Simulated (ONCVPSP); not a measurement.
## Tb (Z = 65): ONCV pseudisation with Wu-Cohen, scalar-relativistic reference atom.

```
Element                 : terbium (Tb)
Generator               : ONCVPSP 4.0.1
Type                    : optimised norm-conserving Vanderbilt (ONCV)
Functional              : Wu-Cohen
Relativity              : scalar-relativistic
Frozen core             : [Xe] 4f8
Valence charge          : 3
Reference configuration : 5d1 6s2
Partial waves           : 6s: rc 3.55 bohr, ncon 4, nbas 8, qcut 1.5 1/bohr, 1 projector; p scattering state at 0.17 Ha: rc 2.85 bohr, ncon 3, nbas 7, qcut 3.1 1/bohr, 1 projector; 5d: rc 3.20 bohr, ncon 4, nbas 8, qcut 3.9 1/bohr, 3 projectors, debl 2.8 Ha
Local potential         : polynomial inside 2.45 bohr (lpopt 5, dvloc0 3 Ha)
Core correction         : polynomial model core, fcfact 0.3
```

All-electron outer shells of the reference configuration (Wu-Cohen, scalar-relativistic, ld1.x):

```tsv
shell	level (eV)	outermost node (bohr)	outermost maximum (bohr)
4f	-8.98	–	0.55
6s	-4.22	1.57	3.32
5d	-2.44	0.77	1.94
```

What the tests gave:

- Cutoffs needed: 6.2 Ha and 13 Ha (the cutoffs (Ha) at which the residual kinetic energy of the hardest occupied pseudo-wave falls to 1 and 0.1 mHa per electron) The cutoffs count occupied waves only; projector 3 of the d channel, the hardest unoccupied one, needs 24 Ha at the loose tolerance.
- Ghost test: no bound ghost flagged; no localised positive-energy state flagged
- Largest excitation error: -113 meV (all-electron minus pseudo) for 5d1 6s0, out of 4 test configurations
- rms error of d²Exc/dni dnj: 15.26 mHa without and 1.99 mHa with the model core

Generation and tests took about 7 s on one core of a shared server CPU.
